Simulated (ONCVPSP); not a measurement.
# Building the ONCV potential for Br (PBE, scalar-relativistic).

ONCVPSP 4.0.1 input, shortened (lines: element, Z, core and valence counts, functional; n l f; lmax; l rc ep ncon nbas qcut; lloc lpopt rc5 dvloc0; l nproj debl; icmod fcfact rcfact), PBE, scalar-relativistic:

```
  Br 35.00    6    2        4      upf
    1    0    2.00
    2    0    2.00
    2    1    6.00
    3    0    2.00
    3    1    6.00
    3    2   10.00
    4    0    2.00
    4    1    5.00
    2
    0    1.40    0.00    4    9    5.80
    1    1.40    0.00    4    9    7.00
    2    1.50    0.45    3    6    5.60
    0    5    1.40    0.00
    0    0    2.60
    1    2    3.20
    2    1    3.70
    0    0.00    0.00
```

Problem. Does the generator finish with these settings?

Solution. No. ONCVPSP 4.0.1 stopped with "ERROR pspot: first pseudo wave function has node, program will stop": the optimised pseudo-wave of the first projector has a node, so the radial equation cannot be inverted for a potential. It happened in the s channel.

Run time: the ONCVPSP run behind this lasted 0.2 s of wall time on one thread (processor not recorded).
